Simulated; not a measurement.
Values are calculated unless marked as measured or tabulated.
All-electron atom: the indium ion In13+ in [Ar] 3d10 4s1 4p6 4d1 (not the ground configuration).

Code: a radial shooting solver on a logarithmic mesh with Libxc functionals. Model: scalar-relativistic Kohn-Sham, r2SCAN, spin-polarised, spherical densities, finite nucleus; open shells are filled with parallel spins first (spin-orbit coupling, left out, can overturn this in heavy ions); meta-GGA in the generalised Kohn-Sham scheme; Fermi nuclear charge, rms radius 4.6156 fm.

Energy parts (eV):
| part | energy |
|---|---|
| total | -158417.289 |
| kinetic | 165197.054 |
| electron-nucleus | -372328.817 |
| Hartree | 52784.853 |
| exchange-correlation | -4070.379 |

Orbitals (lengths in bohr, moments of r in powers of bohr):
| orbital | occ. | eigenvalue (eV) | <1/r> |
|---|---|---|---|
| 1s up | 1 | -28105.28 | 51.85 |
| 1s down | 1 | -28104.89 | 51.85 |
| 2s up | 1 | -4477.868 | 11.84 |
| 2s down | 1 | -4477.026 | 11.84 |
| 2p up | 3 | -4047.288 | 11.38 |
| 2p down | 3 | -4046.556 | 11.38 |
| 3s up | 1 | -1088.458 | 4.216 |
| 3s down | 1 | -1087.841 | 4.215 |
| 3p up | 3 | -946.2991 | 4.012 |
| 3p down | 3 | -945.5603 | 4.012 |
| 3d up | 5 | -727.2585 | 3.782 |
| 3d down | 5 | -726.2498 | 3.783 |
| 4s up | 1 | -384.1139 | 1.775 |
| 4s down | 0 | -379.1614 | 1.772 |
| 4p up | 3 | -336.8067 | 1.666 |
| 4p down | 3 | -332.0611 | 1.661 |
| 4d up | 1 | -264.6928 | 1.496 |
| 4d down | 0 | -260.2375 | 1.492 |

The highest occupied level is 4d up at -264.69 eV. The configuration is held as typed, so some empty levels lie below it. The electron density at the nucleus is 1.792e+05 e/bohr^3 (large components only). The spin density at the nucleus is 407.1 e/bohr^3 (1s 2.9, 2s -0.1, 3s 1.7, 4s 402.6). Summed over all electrons, <r^2> = 8.601 bohr^2, which gives a Langevin (diamagnetic) susceptibility term of -6.81 x 10^-6 cm^3/mol. Spin moment in Bohr magnetons: 2.

Time and hardware: the calculation behind this took 0.14 s of wall time on one thread (processor not recorded).
